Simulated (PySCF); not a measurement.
**Basis set benchmark on one molecule**

Molecule: `CC(C)(C)[N+](=O)[O-]`, C4H9NO2.

Mapped SMILES: `[CH3:1][C:2]([CH3:3])([CH3:4])[N+:5](=[O:6])[O-:7]`; H(Xn) means a hydrogen on atom n.

Geometry PBE0-D3(BJ)/def2-SVP throughout; GIAO in PySCF 2.14, gas phase, one conformer, non-relativistic; equivalent atoms averaged; functional PBE0.

Reference values (measured; solution, not stated per compound (mostly CDCl3 or CCl4); Pretsch, Buehlmann, Badertscher, Structure Determination of Organic Compounds, 4th ed. (2009)): δ(C2) = 85.2 ppm, δ(C1/C3/C4) = 26.9 ppm, δ(H(C1)/H(C3)/H(C4)) = 1.59 ppm. Computed shifts are taken against TMS, calculated as an isolated molecule at each level.

Question: How do the basis sets pcSseg-0, cc-pVDZ, def2-SVP, aug-cc-pVDZ, def2-TZVP perform against the reference? Times are CPU seconds on 1 thread of an Arm Neoverse V1, shared host.

Answer: 
```
  basis set  functions    C2  C1/C3/C4  H(C1)/H(C3)/H(C4)  mean abs. error C  abs. error H  core-s
   pcSseg-0         81  89.0      32.2               1.84                4.6          0.25     7.9
    cc-pVDZ        143  82.2      28.6               1.37                2.4          0.22      16
   def2-SVP        143  79.2      27.7               1.34                3.4          0.25      15
aug-cc-pVDZ        242  82.6      27.8               1.56                1.8          0.03      34
  def2-TZVP        271  84.7      29.1               1.46                1.4          0.13      41
```

For ¹³C the closest is def2-TZVP (1.4 ppm) and the furthest pcSseg-0 (4.6 ppm).

For ¹H the closest is aug-cc-pVDZ (0.03 ppm) and the furthest def2-SVP (0.25 ppm). Where a smaller basis beats a larger one, errors probably cancel. One molecule is a small sample, and vibrational and solvent effects are absent from the calculation.

A small basis that lands close on one nucleus may do so by chance; judge by the trend and by all nuclei.
